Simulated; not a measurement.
Which method gave which barrier?

Saddle point of CH13ClSi4, closed shell (CH₁₂Si₄ ([CH3][Si]([SiH3])([SiH3])[SiH3]) + HCl → CH₉ClSi₃ ([CH3][Si]([SiH3])([SiH3])[Cl]) + SiH₄; bonds formed: Si1–Cl7, Si2–H6; bonds broken: Si1–Si2, H6–Cl7), PBE0-D4/def2-TZVP structure:

```
19
angstrom
Si -0.2542 -0.0537 -0.2657
Si 1.8584 -0.1827 1.3590
Si -0.1714 1.8733 -1.5746
Si -2.2078 -0.6640 0.8495
C 0.5682 -1.5285 -1.1182
H 0.4656 0.6786 1.1119
Cl -0.7685 2.0679 1.5206
H 2.8564 -0.0285 0.2778
H 1.6411 -1.5990 1.7288
H 2.1887 0.6494 2.5359
H -1.4742 2.5732 -1.5278
H 0.9513 2.7293 -1.1220
H 0.1063 1.4615 -2.9858
H -2.6585 -1.9823 0.3044
H -1.9170 -0.8446 2.2923
H -3.2645 0.3421 0.6046
H 0.6365 -2.4202 -0.4928
H -0.1042 -1.7655 -1.9527
H 1.5477 -1.3063 -1.5451
```

Basis: def2-TZVPP, with def2-QZVPP for the basis limit; cores frozen in the correlated methods. Extrapolation: Hartree–Fock as exp(−7.88 √X), correlation as X^−2.97. Four methods, as single points on the PBE0-D4 structures, gave these electronic barriers from the start structure: 123.1, 132.7, 148.4, 186.0 kJ/mol.

Task: The methods were, in alphabetical order, BHLYP-D4, BLYP-D4, HF, PBE0-D4. Which gave which? (Judge from chemistry; the calculation decides.)

Result: The calculation gives: BLYP-D4 123.1; PBE0-D4 132.7; BHLYP-D4 148.4; HF 186.0 kJ/mol. For comparison, CCSD(T) at an estimated basis limit (MP2 extrapolated from triple and quadruple zeta, plus CCSD(T) − MP2 in triple zeta) gives 139.5 kJ/mol.

No T1 diagnostic of these runs exceeds 0.014.

Labels in which every atom is bracketed show which atoms are joined, not bond orders.

For scale, one of the runs: CCSD(T)/def2-TZVPP, 423 basis functions, launched by `dft run in.yaml --threads 4 --pin off --events-out ev --progress --plain --max-ram 66560MiB --backend cuda --devices 0, --max-vram 37GiB`. Hardware: 4 CPU threads of an AMD EPYC 7R13 and a share of one NVIDIA H100, shared host. Wall time 22 s; peak host memory 0.96 GiB.
